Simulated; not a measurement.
Results at the PBE0-D4/def2-TZVP geometry: HOMO energy (PBE0/def2-TZVPP) -8.80 eV; HOMO–LUMO gap (ωB97M-V/def2-TZVPP) 12.79 eV; size of the dipole moment (B3LYP/def2-TZVPP) 3.32 D.

Each molecule was computed in one conformer, which needn't be the lowest.

Which molecule gave them?
A. `C=C[SiH2][Si](O)(O)F`
B. `F[Si](F)(Cl)O[SiH2]Cl`
C. `O[SiH2]S[Si](F)(Cl)Cl`
D. `O[SiH2]O[SiH](O)O`

D. The others give `C=C[SiH2][Si](O)(O)F`: -7.98, 11.77, 1.51; `F[Si](F)(Cl)O[SiH2]Cl`: -9.27, 13.17, 1.70; `O[SiH2]S[Si](F)(Cl)Cl`: -8.28, 12.02, 0.56.

B3LYP here is the variant with VWN-RPA as its local correlation; programs differ in this.

Wall times of runs on species here: PBE0-D4/def2-TZVP relaxation (4 runs), 67 s to 4.3 min each. They ran on one NVIDIA H100 GPU, with 2 to 3 threads of AMD EPYC 7R13 (where recorded). Some shared hosts and GPUs; development build.
